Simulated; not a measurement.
Species: Nd V. Configuration: [Xe] 4f2. All-electron calculation, scalar-relativistic Kohn-Sham, exchange-only B88, spin-polarised, spherical densities, point nucleus; open shells are filled with parallel spins first (spin-orbit coupling, left out, can overturn this in heavy ions). Program: a radial shooting solver on a logarithmic mesh with Libxc functionals.

Local quantities along the radius. ELF = 1/(1 + alpha^2) is the electron localisation function; alpha = (tau - tau_W)/tau_unif compares the Pauli kinetic energy density with that of the uniform gas (summed over spins). tau is taken from the large components.

```
   r/bohr * ELF (the largest magnitude, 0.999, reaches the edge; | marks zero)
  0.00128 |                                                      *
 0.001708 |                                                      *
 0.002278 |                                                      *
 0.003014 |                                                      *
 0.004019 |                                                      *
 0.005361 |                                                      *
 0.007093 |                                                      *
 0.009461 |                                                      *
  0.01262 |                                                     *
   0.0167 |                                                 *
  0.02227 |                                    *
   0.0297 |                    *
   0.0393 |                  *
  0.05241 |                               *
   0.0699 |                                        *
  0.09249 |                                  *
   0.1234 |                  *
   0.1645 |                         *
   0.2177 |                                        *
   0.2904 |                                *
   0.3842 |          *
   0.5124 |                                 *
   0.6834 |                                       *
   0.9043 |                    *
    1.206 |                    *
    1.609 |                                         *
    2.128 |                                     *
    2.839 |           *
    3.786 *
     5.01 *
```

On this mesh the ELF has minima near r = 0.034, 0.12, 0.38, 1.0 bohr, which separate the shells, and maxima near 0.070 (0.74), 0.25 (0.74), 0.59 (0.75), 1.9 (0.77).

Self-consistent cycle (total energy in hartree, residual of the potential): 1: -9609.377546, 1e+01; 2: -9616.570590, 7e+00; 3: -9618.909245, 5e-01; 4: -9618.907194, 4e-01; 5: -9618.923901, 7e-02; 6: -9618.926487, 6e-03; 7: -9618.926506, 4e-04; 8: -9618.926509, 2e-04; 9: -9618.926509, 8e-05; 10: -9618.926508, 1e-05; 11: -9618.926508, 5e-06; 12: -9618.926508, 8e-07; 13: -9618.926508, 2e-08; 14: -9618.926508, 5e-09.

Time and hardware: the run behind this took 0.31 s (wall time) on one thread (processor not recorded).
